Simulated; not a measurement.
Task: Successive ionisation energies (eV) of one element, from differences of total energies of ions in their ground configurations, starting at charge 22: 605.76, 637.88, 670.39, 703.27, 736.51, 770.10, 804.04, 838.30, 1040.9, 1078.7, 1116.7, 1154.9, 1193.4, 1232.1, 1429.9, 1472.3, 1750.8, 1823.4, 1897.0, 1971.6, 2047.3, 2124.1. Calculated with a radial shooting solver on a logarithmic mesh with Libxc functionals: Dirac Kohn-Sham, PBE, spin-unpolarised, spherical densities, point nucleus; open shells are shared between the two j in proportion to 2j + 1. Which element is it?

Result: Californium (Z = 98). The first species listed is Cf22+ in [Xe] 4f14 5d8, the last Cf43+ in [Kr] 4d10 4f9.

Run times: 23 timed runs behind this took 0.12 to 0.17 s of wall time each (median 0.14 s), on one thread (processor not recorded).
